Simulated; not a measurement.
Born–Oppenheimer molecular dynamics of Cl₃H₃HfO (8 atoms, charge 0, multiplicity 1). It starts at the highest image of a converged band. Of that band: Neighbouring images differ by up to 1.3 eV, so the band resolves the path poorly. A vibrational analysis at the climbing image gives one clearly imaginary mode, 1100i cm⁻¹: a first-order saddle point.

These are results of an electronic-structure code, RKS PBE0-D4/def2-SVP, not measurements.

```yaml
ensemble: NVE (velocity Verlet)
time_step: 0.5 fs
steps_asked: 200
starting_velocities_drawn_for: 100 K
seed: 10721
```

First frame:

```xyz
8
Properties=species:S:1:pos:R:3
Hf 0.151 -0.146 0.003
O -0.463 -0.579 1.988
H -0.972 -1.316 2.347
Cl 1.875 -0.631 -1.516
Cl -0.364 2.113 -0.257
Cl -1.500 -1.607 -0.821
H 1.594 -0.463 1.351
H 0.738 -0.640 1.941
```

(1) How far do the bonds stretch over the last three quarters of this one trajectory? (Pairs bonded in most of those frames.)

Answers

(1) 
```json
{"bond": "Hf1–O2", "mean (Å)": "2.476", "spread (Å)": "0.091", "shortest": "2.24", "longest": "2.58"}
{"bond": "Hf1–Cl4", "mean (Å)": "2.334", "spread (Å)": "0.019", "shortest": "2.30", "longest": "2.36"}
{"bond": "Hf1–Cl5", "mean (Å)": "2.356", "spread (Å)": "0.023", "shortest": "2.31", "longest": "2.38"}
{"bond": "Hf1–Cl6", "mean (Å)": "2.381", "spread (Å)": "0.040", "shortest": "2.31", "longest": "2.42"}
{"bond": "Hf1–H7", "mean (Å)": "1.837", "spread (Å)": "0.009", "shortest": "1.82", "longest": "1.87"}
{"bond": "O2–H3", "mean (Å)": "0.968", "spread (Å)": "0.012", "shortest": "0.95", "longest": "0.99"}
{"bond": "O2–H8", "mean (Å)": "0.967", "spread (Å)": "0.011", "shortest": "0.95", "longest": "0.99"}
```

Mean temperature of the second half: 364 K. The conserved energy stayed within 0.054 meV per atom of its start (net change 0.035 meV per atom), so the integration is sound. The kinetic energy rose, since the run started high on the potential surface and went downhill. A run of 0.1 ps of so small a system gives no equilibrium averages. The orbitals stay closed-shell, which can raise the energy where a bond breaks towards radicals; this wasn't checked here.

The run took 8.9 min on 2 threads of Intel(R) Xeon(R) 6975P-C (Granite Rapids), with other jobs on the host, peak memory 0.32 GiB.
